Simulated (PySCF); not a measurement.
This script is equivalent to a calculation on Rn³⁺ (radon, charge +3).

```python
from pyscf import gto, scf, dft, mp, cc
import basis_set_exchange as bse
txt = bse.get_basis("def2-QZVPPD", elements=["Rn"], fmt="nwchem", header=False)
cut = txt.index("\nECP")
mol = gto.M(atom="Rn 0 0 0", charge=3, spin=3, symmetry="D2h",
            basis=gto.basis.parse(txt[:cut]),
            ecp={"Rn": gto.basis.parse_ecp(txt[cut:])})
mf = dft.UKS(mol, xc="HYB_MGGA_XC_R2SCAN0")
mf.irrep_nelec = {'Ag': (4, 4), 'B1g': (1, 1), 'B2g': (1, 1), 'B3g': (1, 1), 'B1u': (2, 1), 'B2u': (2, 1), 'B3u': (2, 1)}
mf.kernel()
```

(1) What total energy does it give?

(2) Which occupied shell lies highest, and where?

(3) What is ⟨S²⟩, and what would a pure spin state give?

Energies and moments cover only the electrons outside the core potential. Spin-orbit coupling, which splits the p, d and f shells strongly at this Z, is absent. Spin-orbit coupling is strong in this species (close to jj coupling), so the high-spin LS determinant is a model state, not a physical level.

Results:

(1) -286.560 hartree (calculated).

(2) 6p α, at -37.593 eV.

(3) 3.752, against 3.75.
